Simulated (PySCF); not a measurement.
Isomers of CH3B2N. Gas-phase values, no solvent. One relaxed conformer stands for each flexible species; it need not be the lowest. Strings in code marks are SMILES.

The HOMO–LUMO gap from two functionals at the same geometries (PBE0-D3(BJ)/def2-TZVP), both in PySCF: PBE-D3(BJ)/def2-TZVP and PBE0-D3(BJ)/def2-TZVP. 

```tsv
species	PBE-D3(BJ)/def2-TZVP (eV)	PBE0-D3(BJ)/def2-TZVP (eV)
`B=C=BN`	3.40	5.30
`BB=C=N`	1.22	3.17
`C(/N=B)=B\[H]`	2.21	4.24
`NB1B=C1`	3.12	5.16
```

Over these rows, drawn at random from the members with no instability flagged (it was tested for open shells, ions and some series alone), PBE minus PBE0-D3(BJ): mean -1.98 eV, from -2.04 eV to -1.90 eV.
